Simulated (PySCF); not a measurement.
Members of one family of related compounds. Computed with PySCF, TDDFT CAM-B3LYP/def2-SVPD, vertical, gas phase, core orbitals frozen in the response. Geometries: GFN2-xTB; one conformer of each isolated species. Triplets are in the Tamm–Dancoff approximation.

Problem. Rank by computed LUMO energy, highest first.
A. `CCCC#N` (C4H7N)
B. `CCCO` (C3H8O)
C. `C(c1cccs1)C` (C6H8S)
D. `CCCCl` (C3H7Cl)
E. `CC(=S)CC` (C4H8S)
F. `CCc1ccncc1` (C7H9N)
G. `CCCN` (C3H9N)

Solution. G (1.50 eV), B (1.29 eV), D (1.16 eV), A (1.01 eV), C (0.71 eV), F (0.43 eV), E (-0.75 eV).

```
    SMILES  LUMO (eV)  α (au)  S1 (eV)  HOMO (eV)  f (S1)    S1 mainly
      CCCN       1.50    48.3     6.31      -8.29   0.012    H→L (61%)
      CCCO       1.29    44.1     6.98      -9.33   0.007    H→L (77%)
     CCCCl       1.16    52.9     7.45      -9.77   0.002  H-1→L (46%)
    CCCC#N       1.01    51.4     7.85     -10.77   0.000  H→L+3 (20%)
 CCc1cccs1       0.71    85.9     5.61      -7.82   0.125    H→L (94%)
CCc1ccncc1       0.43    85.3     5.16      -8.71   0.005    H→L (95%)
  CCC(C)=S      -0.75    70.3     2.60      -7.61   0.000    H→L (99%)
```

H and L stand for HOMO and LUMO.

Timing: 7 timed runs behind this (TDDFT CAM-B3LYP/def2-SVPD; inputs of 11 to 17 atoms) took 11 to 45 s of wall time each (median 17 s), on one thread (processor not recorded).
